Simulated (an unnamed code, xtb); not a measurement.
Stretching the C2–H7 bond in C2H6Ge (SMILES C=[CH][GeH3]) (multiplicity 1 held, fragments rigid). Energies count from the point at 1.087 Å.
Geometry at that point (charge 0, multiplicity 1):
```tsv
atom	x (Å)	y (Å)	z (Å)
Ge	0.6675	-0.2297	-0.1139
C	-1.0351	0.7164	-0.1529
C	-2.0617	0.4047	0.6306
H	0.9740	-0.8473	-1.4915
H	0.5865	-1.3438	0.9445
H	1.8143	0.7362	0.2397
H	-1.1413	1.5395	-0.8542
H	-3.0008	0.9473	0.5901
H	-2.0124	-0.4068	1.3489
```

```csv
level,energy at R = 3.477 Å (kcal/mol),cost
GFN2-xTB,121.87,-
R-HF/cc-pVDZ,186.01,-
U-HF/cc-pVDZ,86.01,-
R-MP2/cc-pVDZ,142.11,-
U-MP2/cc-pVDZ,114.47,-
R-SCS-MP2/cc-pVDZ,135.92,-
U-SCS-MP2/cc-pVDZ,116.40,-
R-CCSD/cc-pVDZ,121.68,-
U-CCSD/cc-pVDZ,108.36,-
R-CCSD(T)/cc-pVDZ,95.62,-
U-CCSD(T)/cc-pVDZ,108.83,-
"CASSCF(2,2)/cc-pVDZ",100.33,-
"SC-NEVPT2 on CASSCF(2,2)/cc-pVDZ",107.42,×1
"FIC-NEVPT4(SD) on CASSCF(2,2)/cc-pVDZ",107.98,×1
"FIC-MRCISD on CASSCF(2,2)/cc-pVDZ",107.61,-
"FIC-MRCISD+Q on CASSCF(2,2)/cc-pVDZ",108.12,×1
```

The rows run from 86.01 (U-HF/cc-pVDZ) to 186.01 kcal/mol (R-HF/cc-pVDZ). In cc-pVDZ the value moves R-HF 186.01, R-MP2 142.11, R-CCSD 121.68, R-CCSD(T) 95.62, a shift of -90.39 from R-HF to R-CCSD(T). With the bond this far stretched, coupled cluster on a closed-shell reference breaks down: R-CCSD ends too high and R-CCSD(T) drops too low (FIC-MRCISD+Q gives 108.12, U-CCSD(T) 108.83), which is a failure of the method and not the bond's true energy.

R- and RO- levels are restricted; in cc, def2 and unpolarised 6-31G sets they are followed outwards from rest. Unrestricted levels (U-) break spin symmetry where that is lower. Active spaces are followed from a long bond inwards. Levels need not reach the same state.

Cores are frozen in the correlated methods. Filled d and f shells under p-block atoms count as core.

Doubts at one or more of the structures used: a restricted determinant that unrestricted orbitals would lower (R-HF/cc-pVDZ, R-MP2/cc-pVDZ, R-SCS-MP2/cc-pVDZ, R-CCSD/cc-pVDZ, R-CCSD(T)/cc-pVDZ); a spin-contaminated determinant (U-HF/cc-pVDZ, U-MP2/cc-pVDZ, U-SCS-MP2/cc-pVDZ, U-CCSD/cc-pVDZ, U-CCSD(T)/cc-pVDZ); other coupled-cluster roots lie near (R-CCSD/cc-pVDZ, R-CCSD(T)/cc-pVDZ); T1 above 0.05 (R-CCSD/cc-pVDZ, R-CCSD(T)/cc-pVDZ).

Run with the unnamed code (Gaussian basis) for Hartree–Fock, density functionals and correlated methods; xtb for the GFN methods.  The GFN methods have no spin term and hold the electronic entropy of 300 K.

Costs are rough ratios of core time to FIC-NEVPT4(SD) on CASSCF(2,2)/cc-pVDZ (about 5 s over the structures, on one shared machine); a dash marks a level with no comparable run of its own.

The unnamed code is a first-principles code.
